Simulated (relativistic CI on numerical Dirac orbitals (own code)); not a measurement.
## One change at a time: No XCIX

Base calculation: Dirac-Coulomb-Breit CI, orbitals from a KLI potential per configuration, QED by a radiative potential, unscaled Slater integrals.

Configuration list (outside the closed core 1s2): 2s², 2s2p, 2p², 2p3s, 2p3p, 2s3s, 2s3p, 2s3d, 2s4s, 2s4p, 2s4d, 2s4f, 2s5s, 2s5p, 3s², 2s5d, 2s5f, 2s5g, 3s3p, 3p². Levels of other configurations are missing.

Variants: (1) Breit term removed. Shifts of the energy above 2s² ¹S0, in eV, for the lowest level and the first level of each name with at least 55 % of one term (blank where a level changes its place among those of its configuration and J or its character, or is not in the variant):

```csv
Level,Base,Δ(1)
2s² ¹S0,0.0,0.0
2s2p ³P°0,310.4,-60.6
2s2p ³P°1,351.6,-41.7
2p² ³P0,848.2,-126.7
2s2p ³P°2,7256.8,+29.3
2s2p ¹P°1,7401.2,+17.4
2p² ³P1,7715.7,-42.5
2p² ¹D2,7728.9,-19.6
2p² ³P2,14697.6,+40.1
2p² ¹S0,14805.4,+13.6
2s3s ³S1,24296.7,+49.1
2s3s ¹S0,24361.9,+42.9
2s3p ³P°1,24429.0,+35.4
2s3p ³P°0,24434.9,+26.1
```

At this charge energies of transitions that change n are usually good to better than 1 %, and those within a shell (Δn = 0) to a few per cent.

Ionisation energy from the two ground configurations alone: base 42064.8 eV; Breit term removed 42127.7 eV. The NIST ASD value (theoretical) is 42100 eV.

LS names give the leading component of a level, which can be under half, so a name can repeat, a term be missing and a line seem to break the LS rules.

Run times: of two timed runs behind this, the shorter took 0.53 s of wall time and the longer 1.8 s, on one thread (processor not recorded).
